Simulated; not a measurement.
`[SiH3]C[SiH]1CO1` + `CN[SiH3]` → `CN([SiH3])[SiH3]` + `C[SiH]1CO1`  (ligand exchange at the Si–C bond)

Computed with an electronic-structure code on PBE0-D4/def2-TZVP structures; ΔE is electronic, products minus reactants. CBS: MP2 limit from def2 TZ/QZ plus the TZ coupled-cluster correction, frozen cores. Functionals use def2-TZVPP. B3LYP here is the variant with VWN-RPA as its local correlation; programs differ in this. One conformer a species, not always the lowest.

```
             level  ΔE (kJ/mol)  difference from CCSD(T)/CBS
            PBE-D4        -44.1                          7.3
         r2SCAN-D4        -48.9                          2.5
           PBE0-D4        -45.7                          5.7
          B3LYP-D4        -52.3                         -0.9
           ωB97M-V        -50.1                          1.3
            B2PLYP        -51.6                         -0.2
            r2SCAN        -48.5                          2.9
              PBE0        -44.0                          7.4
             B3LYP        -48.8                          2.6
     HF/def2-TZVPP        -54.2                         -2.8
    MP2/def2-TZVPP        -53.8                         -2.4
SCS-MP2/def2-TZVPP        -54.5                         -3.1
     HF/def2-QZVPP        -55.0                         -3.6
    MP2/def2-QZVPP        -54.0                         -2.6
SCS-MP2/def2-QZVPP        -54.6                         -3.2
     MP2/CBS(def2)        -53.6                         -2.2
       CCSD(T)/CBS        -51.4                            0
```

Largest T1 diagnostic among the species: 0.013.

The D4 term adds −3.5 kJ/mol with B3LYP and −1.7 kJ/mol with PBE0; it sums over pairs of atoms, weighted by their polarisabilities, and B3LYP, whose exchange is more repulsive, gets the larger term.

CCSD(T)/CBS has its own doubt, a few kJ/mol and more with outer-core shells, so smaller differences from it don't rank the levels.

Wall times of runs on species here (10 to 13 atoms): PBE-D4/def2-TZVPP single point (4 runs), 2.7 to 4.6 s each; B3LYP-D4/def2-TZVPP single point (4 runs), 4.8 to 8 s each; B97M-V/def2-TZVPP single point (3 runs), 7 to 12 s each; wB97M-V/def2-TZVPP single point (4 runs), 10 to 17 s each; PBE0-D4/def2-TZVP relaxation (4 runs), 23 to 47 s each; PBE0-D4/def2-TZVP vibrational analysis (3 runs), 2.3 to 2.8 min each. They ran on 2 to 4 threads of various Arm Neoverse and Intel Xeon processors (where recorded). Some hosts were shared, and the program was a development build.
